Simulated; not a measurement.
All-electron atom: Gd3+ in [Xe] 4f7. All-electron calculation, Dirac Kohn-Sham, exchange-only B88, spin-unpolarised, spherical densities, finite nucleus; open shells are shared between the two j in proportion to 2j + 1; Fermi nuclear charge, rms radius 5.1569 fm. Program: a radial shooting solver on a logarithmic mesh with Libxc functionals.

Radial electron density D(r) = 4 pi r^2 rho(r):

r (bohr),D(r) (e/bohr)
0.003624,29.14
0.004795,41.16
0.006345,55.43
0.008328,69.77
0.01102,81.84
0.01458,87.42
0.01929,84.86
0.02552,78.51
0.0335,78.56
0.04433,92.13
0.05865,109.9
0.0776,109.7
0.1019,91.82
0.1348,86.40
0.1783,99.32
0.2359,85.67
0.3097,50.30
0.4098,43.48
0.5422,49.28
0.7174,33.33
0.9416,17.38
1.246,11.32
1.648,6.622
2.181,2.248
2.863,0.4026
3.788,0.03003
5.012,0.0008166

D(r) has 4 maxima, at r = 0.0153, 0.0677, 0.189, 0.517 bohr, and minima at 0.0295, 0.123, 0.372 bohr, inside which lie 2.02, 11.15, 29.39 electrons.

The run behind this took 0.19 s on one thread (processor not recorded).
